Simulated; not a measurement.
Reactions of C$_{2}$H$_{8}$OSi$_{2}$ (`OC([SiH3])=C[SiH3]`).

Computed with an electronic-structure code on PBE0-D4/def2-TZVP structures; ΔE is electronic, products minus reactants. CBS: MP2 limit from def2 TZ/QZ plus the TZ coupled-cluster correction, frozen cores. This one scheme is used for every species. Double bonds are as drawn, so ΔE can hold a change between cis and trans. DFT in def2-TZVPP. For Ge outer-core shells are correlated without core-valence functions, which leaves a few kJ/mol of doubt a bond. Scalar relativity is left out up to krypton. One conformer a species, not always the lowest. Close contacts that the SMILES don't draw, and that count in the energies: H···Al 1.98 Å in `[CH3][AlH][SiH2]S[SiH3]`.

```tsv
reaction	CCSD(T)/CBS(def2) (kJ/mol)
`O/C([SiH3])=C/[SiH3]` + `COB(C)S` → `CB(S)O[SiH3]` + `C/C=C(\O)[SiH3]`	-137
`O/C([SiH3])=C/[SiH3]` + `C#CO` → `C#CO[SiH3]` + `C=C(O)[SiH3]`	?
`O/C([SiH3])=C/[SiH3]` + `NCBCl` → `[SiH3]NCBCl` + `C=C(O)[SiH3]`	-29
`O/C([SiH3])=C/[SiH3]` + `OBCl` → `[SiH3]OBCl` + `O/C=C/[SiH3]`	-101
`O/C([SiH3])=C/[SiH3]` + `C[SiH2]CF` → `FC[SiH2][SiH3]` + `C/C=C(\O)[SiH3]`	39
`O/C([SiH3])=C/[SiH3]` + `[OH][GeH2][O][SiH3]` → `[SiH3][O][GeH2][O][SiH3]` + `O/C=C/[SiH3]`	?
`O/C([SiH3])=C/[SiH3]` + `[CH3][AlH][SiH2]S` → `[CH3][AlH][SiH2]S[SiH3]` + `C=C(O)[SiH3]`	?
`O/C([SiH3])=C/[SiH3]` + `O[BH][AlH2]` → `[AlH2][BH]O[SiH3]` + `C=C(O)[SiH3]`	-73
`O/C([SiH3])=C/[SiH3]` + `[CH3][Ge][OH]` → `[CH3][Ge][O][SiH3]` + `C=C(O)[SiH3]`	-91
`O/C([SiH3])=C/[SiH3]` + `COBCl` → `COB[SiH3]` + `O/C(Cl)=C/[SiH3]`	156
```

**Question.** Fill in the missing values. (An estimate is asked.)

**Answer.** The program gave: `O/C([SiH3])=C/[SiH3]` + `C#CO` → `C#CO[SiH3]` + `C=C(O)[SiH3]`: -82.5 kJ/mol; `O/C([SiH3])=C/[SiH3]` + `[OH][GeH2][O][SiH3]` → `[SiH3][O][GeH2][O][SiH3]` + `O/C=C/[SiH3]`: -117.1 kJ/mol; `O/C([SiH3])=C/[SiH3]` + `[CH3][AlH][SiH2]S` → `[CH3][AlH][SiH2]S[SiH3]` + `C=C(O)[SiH3]`: -73.6 kJ/mol.

Largest T1 diagnostic: 0.014, for `COB[SiH3]`.

Wall-clock times of runs on species here (5 to 14 atoms): PBE0-D4/def2-TZVPP single point (25 runs), 0.45 to 6.5 s each on 2 to 8 threads; PBE0-D4/def2-TZVP relaxation (25 runs), 3.5 to 85 s each on 2 to 8 threads; CCSD(T)/def2-TZVPP single point (25 runs), 2.4 s to 14 min each on 2 to 8 threads, plus one NVIDIA H100 GPU for 3 of the runs; PBE0-D4/def2-TZVP vibrational analysis (19 runs), 10 s to 7.9 min each on 2 to 8 threads. They ran on various AMD EPYC, Arm Neoverse and Intel Xeon processors (where recorded). Some hosts and some GPUs were shared, and the program was a development build.
